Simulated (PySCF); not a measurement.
**NMR parameters of [WF(CO)5]-**

[WF(CO)5]-, [C5FO5W]-, point group C2v.

Geometry:
```json
{"atom": "W1", "x (Å)": "0.006", "y (Å)": "-0.008", "z (Å)": "0.389"}
{"atom": "F2", "x (Å)": "-0.015", "y (Å)": "-0.025", "z (Å)": "2.448"}
{"atom": "C3", "x (Å)": "0.023", "y (Å)": "0.003", "z (Å)": "-1.599"}
{"atom": "O4", "x (Å)": "0.032", "y (Å)": "0.007", "z (Å)": "-2.767"}
{"atom": "C5", "x (Å)": "2.063", "y (Å)": "0.005", "z (Å)": "0.281"}
{"atom": "O6", "x (Å)": "3.202", "y (Å)": "0.012", "z (Å)": "0.097"}
{"atom": "C7", "x (Å)": "-2.048", "y (Å)": "-0.020", "z (Å)": "0.249"}
{"atom": "O8", "x (Å)": "-3.185", "y (Å)": "-0.026", "z (Å)": "0.055"}
{"atom": "C9", "x (Å)": "-0.003", "y (Å)": "2.050", "z (Å)": "0.313"}
{"atom": "O10", "x (Å)": "-0.006", "y (Å)": "3.194", "z (Å)": "0.169"}
{"atom": "C11", "x (Å)": "0.020", "y (Å)": "-2.066", "z (Å)": "0.288"}
{"atom": "O12", "x (Å)": "0.028", "y (Å)": "-3.208", "z (Å)": "0.126"}
```

Total charge -1.

GIAO calculations in PySCF 2.14 on the PBE0-D3(BJ)/def2-SVP structure: isolated species, scalar relativity only through the core potential, equivalent atoms averaged; basis pcSseg-1 (def2-TZVP on W).

Task: Give the isotropic shieldings (ppm) with B3LYP, PBE0.

Result: 
```
             atoms            environment  B3LYP   PBE0
                F2   fluorine bonded to W  514.5  526.0
     O6/O8/O10/O12     oxygen bonded to C  -57.0  -55.2
                O4     oxygen bonded to C  -56.0  -51.7
                C3  carbon bonded to O, W  -38.0  -31.6
      C5/C7/C9/C11  carbon bonded to O, W  -32.4  -27.4
HOMO–LUMO gap (eV)                      –   3.43   3.80
```

Task: And the chemical shifts, against references computed in the same way?

Result: 
```tsv
atoms	nucleus, reference	B3LYP	PBE0
F2	19F, CFCl3	-342.5	-348.8
O6/O8/O10/O12	17O, H2O	391.0	389.8
O4	17O, H2O	390.0	386.3
C3	13C, TMS	217.3	216.0
C5/C7/C9/C11	13C, TMS	211.6	211.8
```

Task: Which part of the shielding of F2 depends on the functional?

Result: Diamagnetic: B3LYP 472, PBE0 471 ppm; paramagnetic: B3LYP 42, PBE0 55 ppm. The diamagnetic part, set mainly by inner electrons, hardly moves; the paramagnetic part goes with low-lying magnetically allowed excitations and carries the spread.

W is described by an effective core potential, so it has no shielding of its own here; spin–orbit effects on the atoms bonded to it, which can be large, are absent, and the values of these neighbours are rough. Unscaled 19F shifts against computed CFCl3 carry errors that often reach 10 to 50 ppm. Unscaled 17O shifts of doubly bonded oxygen tend to come out too high, by tens of ppm or more. Experimental scales use liquid or dissolved standards, which lie at an offset from isolated H2O (liquid H2O: subtract about 36 ppm).

Wall time of the runs with 12 atoms in the input: B3LYP/pcSseg-1 W:def2-TZVP NMR shielding, 85 s; PBE0/pcSseg-1 W:def2-TZVP NMR shielding, 2 min. They ran on one thread of Arm Neoverse N1. The times give a sense of scale, and aren't a controlled comparison. The hosts were shared with other jobs.
